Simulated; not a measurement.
Q: Successive ionisation energies (eV) of one element, from differences of total energies of ions in their ground configurations, starting at charge 0: 12.007, 20.652, 30.005, 39.928, 50.327, 61.146, 91.674, 105.07, 156.78, 177.77, 199.33, 221.43, 244.05, 267.15, 290.72, 314.73, 339.17, 364.02, 489.45, 517.90, 546.64, 575.66. Method: Dirac Kohn-Sham, PBE, spin-unpolarised, spherical densities, point nucleus; open shells are shared between the two j in proportion to 2j + 1; computed with a radial shooting solver on a logarithmic mesh with Libxc functionals. Which element is it?

A: Radon (Z = 86). The first species listed is Rn in [Rn], the last Rn21+ in [Kr] 4d10 4f14 5s2 5p3.

Time and hardware: 23 timed runs behind this took 0.2 to 0.27 s of wall time each (median 0.23 s), on one thread (processor not recorded).
